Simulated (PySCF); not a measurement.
Al(H)3(OH2) (AlH5O), SMILES O.[AlH3] (of its parts, which are bonded in the computed structure), neutral, multiplicity 1. Geometry: TPSSh-D3(BJ)/def2-TZVP.

TDA-B3LYP/def2-TZVPD (PySCF) puts the lowest singlet excitations at 5.14, 5.25, 6.94, 7.12, 7.17, 7.29 eV.

Problem. What are the lowest excitation roots from ADC(2)/aug-cc-pVDZ run with PySCF? (Estimate from the structure and the level; the computed values follow.)

Solution. 6.45, 6.52, 7.82, 7.89, 8.00, 8.14 eV. S1 differs by 1.30 eV (second minus first; roots are paired by order, and the bases may differ).
